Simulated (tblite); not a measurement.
Compound: C3H5B2FO.
SMILES with atom numbers: `[CH3:1][C:2]#[C:3][BH:4][O:5][BH:6][F:7]` (hydrogens: H8, H9, H10 on C1; H11 on B4; H12 on B6)

Computed with GFN2-xTB (tblite), gas phase: L-BFGS steps from a force-field or distance-geometry start until the largest atomic force falls under 0.01 eV/Å.

Geometry at step 1:
```
atom  x, y, z in Å
C1      2.8848    0.7057    0.2165
C2      1.5766    0.1033    0.1176
C3      0.4435   -0.4386    0.0679
B4     -0.9609   -1.0074   -0.0043
O5     -1.8931   -0.6549    1.0265
B6     -3.0902   -0.1966    0.4645
F7     -3.3084    1.1218    0.0281
H8      2.8784    1.5914    0.8799
H9      3.2449    1.0484   -0.7652
H10     3.5700   -0.0667    0.6094
H11    -1.4289   -1.1718   -1.1028
H12    -3.9156   -1.0351    0.2005
```

Problem. Give the atomic forces at this geometry.

Solution. 
```csv
atom,Fx (eV/Å),Fy (eV/Å),Fz (eV/Å)
C1,0.167,0.155,-0.023
C2,-3.868,-1.819,-0.052
C3,3.755,1.228,0.498
B4,-0.788,1.915,0.299
O5,-0.418,0.844,-2.367
B6,0.464,0.127,-0.069
F7,0.648,-2.400,1.098
H8,-0.065,-0.541,-0.151
H9,-0.121,-0.240,0.211
H10,-0.171,0.451,-0.121
H11,0.316,-0.526,0.493
H12,0.082,0.807,0.183
```

The largest, 4.27 eV/Å, acts on C2; the rms over all components is 1.232 eV/Å. The forces sum to zero within rounding, as they must for an isolated molecule in no field.

Problem. Give the force on C2 in Eh/bohr and in nN.

Solution. 4.275 eV/Å ÷ 51.422 = 0.08313 Eh/bohr, and 4.275 eV/Å × 1.602 = 6.85 nN.

Problem. How far is this geometry from the end of the optimisation?

Solution. 1.481 eV above it, and 0.638 Å rms away after alignment. The bonds farthest from their final lengths, with half the difference of the two atoms' forces along the bond (positive lengthens):

```tsv
bond	now (Å)	final (Å)	force along bond (eV/Å)
B4–O5	1.434	1.316	-1.21
O5–B6	1.400	1.294	-0.96
B6–F7	1.406	1.341	-1.38
C2≡C3	1.257	1.207	-4.10
B6–H12	1.206	1.176	-0.13
B4–H11	1.205	1.181	-0.14
```

The angle farthest from its final value is B4–O5–B6, 110.4° against 175.7°.

Of the 6 listed bonds off by 0.010 Å or more, this force points towards the final length in 6.

What follows is the cost of the whole relaxation. Hardware: one thread of an Arm Neoverse N1, shared host with 64 logical CPUs at a one-minute load of 59. Cost: 0.69 s.
